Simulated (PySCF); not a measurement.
Input for PySCF:
```python
from pyscf import gto, scf, dft

mol = gto.M(
    atom='''
C    -0.00799369   -0.05365573   -0.66842603
F    -0.05221074   -0.01364927    0.43300170
''',
    basis='6-31g',
    charge=1,
    verbose=4,
)

mf = dft.RKS(mol)
mf.xc = 'pbe0'
mf.kernel()
g = mf.nuc_grad_method()
grad = g.kernel()
```

Estimate the number of basis functions that PBE0/6-31G, gradient run with PySCF returns for this input.

18

What nuclear repulsion energy does PBE0/6-31G, gradient give?

25.9062 Eh

What HOMO energy does PBE0/6-31G, gradient give?

-21.87 eV

What is the computed Mulliken (on the basis functions themselves) charges in atom order (PBE0/6-31G, gradient)?

C1 0.80, F2 0.20
